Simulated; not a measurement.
Results of a calculation; reference values are marked as such.
Ge III, 30 electrons, occupied as [Ar] 3d10 4s2 (the NIST ground configuration). Level of theory: Dirac Kohn-Sham, PBEsol, spin-unpolarised, spherical densities, finite nucleus; Fermi nuclear charge, rms radius 4.0742 fm (a radial shooting solver on a logarithmic mesh with Libxc functionals).

Spin-orbit splittings of the eigenvalues, e(l+1/2) - e(l-1/2), with zeta = 2 splitting/(2l+1) and mean radii in bohr:

| shell | occ. | splitting (eV) | zeta (eV) | <r> j=l-1/2 | <r> j=l+1/2 |
|---|---|---|---|---|---|
| 2p | 6 | 31.84 | 21.22 | 0.1813 | 0.1849 |
| 3p | 6 | 4.279 | 2.853 | 0.6400 | 0.6507 |
| 3d | 10 | 0.5880 | 0.2352 | 0.7288 | 0.7339 |
| 4p | 0 | 0.3113 | 0.2076 | 2.300 | 2.331 |

The run behind this took 0.1 s on one thread (processor not recorded).
